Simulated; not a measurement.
Reaction (cleavage of the Si–Sb bond): `[CH3][Sb]([SiH3])[SH]` + `[OH][In]([OH])[SH]` → `[OH][In]([SH])[O][SiH3]` + `[CH3][SbH][SH]`

Calculated with an electronic-structure code (gas phase, PBE0-D4/def2-TZVP geometries, no zero-point term in ΔE). CCSD(T)/CBS adds triple-zeta CCSD(T) − MP2 to the extrapolated MP2 energy (def2 sets, frozen cores). def2 core potentials past Kr. For In, Sb outer-core shells are correlated without core-valence functions, which leaves a few kJ/mol of doubt a bond. One conformer a species, not always the lowest.

`[CH3][Sb]([SiH3])[SH]`:

```xyz
11

C    -0.328    1.371    1.141
Sb   -0.156   -0.782    1.252
Si    1.242   -0.950   -0.901
S    -2.232   -1.316    0.096
H    -0.552    1.689    0.124
H     0.611    1.819    1.469
H    -1.131    1.683    1.809
H     1.359   -2.370   -1.322
H     2.607   -0.392   -0.691
H     0.568   -0.171   -1.978
H    -1.989   -0.579   -1.001
```

`[OH][In]([OH])[SH]`:

Z-matrix (Å, degrees):
```
In
O 1 1.973
S 1 2.362 2 120.3
O 1 1.978 2 114.0 3 -180.0
H 2 0.961 1 111.7 3 -180.0
H 3 1.345 1 92.0 2 -0.0
H 4 0.960 1 113.7 2 -179.9
```

`[OH][In]([SH])[O][SiH3]`:

```xyz
10

O     2.928    1.347    0.067
In    1.388    0.208    0.498
S     1.265   -1.414    2.194
O    -0.168    0.548   -0.683
Si   -1.669   -0.071   -0.794
H     2.729    1.931   -0.671
H    -0.003   -1.717    1.860
H    -1.888   -0.686   -2.131
H    -2.692    0.988   -0.579
H    -1.890   -1.134    0.238
```

`[CH3][SbH][SH]`:

Cartesian coordinates in Å:
```
C 0.161 1.143 0.114
Sb -0.800 -0.561 1.019
S -1.130 -1.847 -1.014
H -0.583 1.695 -0.458
H 0.968 0.824 -0.544
H 0.561 1.784 0.902
H 0.689 -1.299 1.442
H 0.133 -1.739 -1.460
```

```
          level  ΔE (kcal/mol)
 MP2/def2-TZVPP          -16.9
CCSD/def2-TZVPP          -18.6
```

(1) What does CCSD(T)/CBS give? (Estimate.)

Largest T1 diagnostic among the species: 0.016.

## Answers

(1) The calculation gave: -16.3 kcal/mol. The listed levels differ from it by -0.6, -2.3 kcal/mol.

In def2-TZVPP, CCSD(T) changes the Hartree–Fock value by +6.3 kcal/mol (the triples alone add +1.0 kcal/mol) and MP2 changes it by +6.9 kcal/mol. From PBE to PBE0 (25 % exact exchange), in def2-TZVPP and without D4, ΔE moves by −2.1 kcal/mol.

CCSD(T)/CBS has its own doubt, a few kJ/mol and more with outer-core shells, so smaller differences from it don't rank the levels.

Wall-clock times of runs on species here (7 to 11 atoms): PBE0-D4/def2-TZVPP single point (4 runs), 1.8 to 3.8 s each; PBE0-D4/def2-TZVP relaxation (4 runs), 16 to 73 s each; PBE0-D4/def2-TZVP vibrational analysis (3 runs), 67 s to 2.3 min each; CCSD(T)/def2-TZVPP single point (4 runs), 66 s to 3.8 min each. They ran on 2 to 4 threads of various Arm Neoverse and Intel Xeon processors. The hosts were shared with other jobs. The program was a development build.
